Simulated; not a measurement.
`F[C]1(F)[GaH][SbH]1` from Hartree–Fock to CCSD(T)

```xyz
7

F    -1.933    0.075   -0.373
C    -0.667    0.539   -0.381
F    -0.714    1.823   -0.827
Ga    0.747    0.089    0.925
Sb    0.864   -0.683   -1.529
H     1.252   -0.071    2.383
H     0.450   -1.772   -0.199
```

Total charge 0; spin multiplicity 1. Correlated methods include outer-core shells of Ga, Sb, which these sets cover unevenly. Scalar relativity is left out up to krypton. Sb takes the def2 core potential. All single points use the PBE0-D4/def2-TZVP geometry. Frozen core, restricted reference.

```tsv
basis	HF (Eh)	MP2 corr.
def2-SVP	-2399.87714	-0.83093
def2-TZVPP	-2400.43428	-1.23775
def2-QZVPP	-2400.48622	-1.78460
```

Estimate the CCSD correlation energy and the (T) correction in each basis where they were run (hartree).


```tsv
basis	CCSD corr.	(T)
def2-SVP	-0.84748	-0.02734
def2-TZVPP	-1.23067	-0.04809
```

Wall-clock times of runs on this molecule (7 atoms): PBE0-D4/def2-SVP single point, 1.8 s; PBE0-D4/def2-QZVPP single point, 10 s; PBE0-D4/def2-TZVP relaxation, 92 s; CCSD(T)/def2-TZVPP single point, 4.1 min. They ran on 4 threads (processor not recorded). The program was a development build.
